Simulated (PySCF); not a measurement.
C₂H₅O, doublet, geometry from GFN2-xTB.

Input for PySCF:
```python
from pyscf import gto, scf, dft, solvent

mol = gto.M(
    atom='''
C     1.19309028   -0.36928823   -0.01550432
C    -0.00932706    0.48045677   -0.15550838
O    -1.20582994   -0.08620026    0.22487613
H    -1.93007401    0.51802160    0.03896304
H    -0.03898534    1.28106100   -0.87783908
H     2.07699739    0.24879310    0.13478836
H     1.06534748   -1.03511733    0.83459159
H     1.37077470   -0.99016743   -0.90343665
''',
    basis='6-31+g*',
    spin=1,
    verbose=4,
)

mf = dft.UKS(mol)
mf.xc = 'm062x'
mf = mf.PCM()
mf.with_solvent.method = 'IEF-PCM'
mf.with_solvent.eps = 2.3741
mf.with_solvent.lebedev_order = 41
mf.kernel()
```

**Question.** What does this run give for the HOMO energy, total energy, number of basis functions, nuclear repulsion energy?

**Answer.** 
```
Item                              Value
-------------------------  ------------
HOMO energy                    -5.84 eV
total energy               -154.3045 Eh
number of basis functions            64
nuclear repulsion energy     74.9131 Eh
```

These values belong to the state on which the SCF converged, which isn't shown to be the lowest.
